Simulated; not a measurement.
Reactions of CH$_{7}$GaGeO (`C[O][GeH2][GaH2]`).

Gas-phase electronic energies from the program, PBE0-D4/def2-TZVP geometries. CCSD(T)/CBS adds triple-zeta CCSD(T) − MP2 to the extrapolated MP2 energy (def2 sets, frozen cores). This one scheme is used for every species. def2 core potentials past Kr. For Ga, Ge, Te outer-core shells are correlated without core-valence functions, which leaves a few kJ/mol of doubt a bond. Scalar relativity is left out up to krypton. Each species was taken in one conformer, which may not be the lowest. Close contacts that the SMILES don't draw, and that count in the energies: Ga···F 2.23 Å in `FC(F)[O][GaH2]`.

Order these by ΔE at CCSD(T)/CBS, lowest first. (Best estimate.)
A. `C[O][GeH2][GaH2]` → `C[O][GaH2]` + `[GeH2]`
B. `C[O][GeH2][GaH2]` + H₂ → `[GaH2][GeH3]` + CH₃OH
C. `C[O][GeH2][GaH2]` + H₂ → `C[O][GeH3]` + `[GaH3]`
D. `C[O][GeH2][GaH2]` + H₂Te → `[GaH2][GeH2][TeH]` + CH₃OH
E. `C[O][GeH2][GaH2]` + H₂S → `C[O][GeH2][SH]` + `[GaH3]`
F. `C[O][GeH2][GaH2]` → `[GaH2][GeH3]` + `C=O`
G. `C[O][GeH2][GaH2]` + `OC(F)F` → `FC(F)[O][GaH2]` + `C[O][GeH3]`

D (-57.3 kJ/mol), G (-43.7 kJ/mol), E (-22.1 kJ/mol), B (-2.2 kJ/mol), C (+18.2 kJ/mol), F (+122.8 kJ/mol), A (+154.3 kJ/mol).

Largest T1 diagnostic: 0.015, for `C=O`.

Wall-clock times of runs on species here: PBE0-D4/def2-TZVP vibrational analysis (14 runs), 0.15 s to 2.8 min each. They ran on 2 to 4 threads of various AMD EPYC and Arm Neoverse processors (where recorded). Some shared hosts; development build.
